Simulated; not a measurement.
Wavefunction ladder for C₂H₅AlS, SMILES `[CH2]1C[S][AlH]1`

Cartesian coordinates in Å:
```
C 0.135 -0.322 0.765
C 0.916 -0.023 -0.533
S -0.261 0.727 -1.769
Al -1.502 0.382 -0.031
H 0.541 0.216 1.624
H 0.142 -1.386 1.013
H 1.335 -0.922 -0.986
H 1.724 0.691 -0.378
H -3.030 0.638 0.295
```

The species carries charge 0 and has multiplicity 1. The geometry is a stationary point of PBE0-D4/def2-TZVP. Frozen core, restricted reference. CBS rows extrapolate triple and quadruple zeta; past MP2 they add the triple-zeta difference.

```tsv
basis	HF (Eh)	MP2 corr.
def2-SVP	-717.84985	-0.46997
def2-TZVPP	-718.15998	-0.59198
def2-QZVPP	-718.18157	-0.63501
```

Question: Estimate the CCSD correlation energy and the (T) correction in each basis where they were run (hartree).

Answer: 
| basis | CCSD corr. | (T) |
| --- | --- | --- |
| def2-SVP | -0.51572 | -0.01733 |
| def2-TZVPP | -0.63381 | -0.02912 |
| CBS(def2) | -0.70872 | as TZ |

Wall-clock times of runs on this molecule (9 atoms): PBE0-D4/def2-SVP single point, 1.9 s; PBE0-D4/def2-TZVP vibrational analysis, 3.3 min. They ran on 2 threads of AMD EPYC 7R13. The hosts were shared with other jobs. The program was a development build.
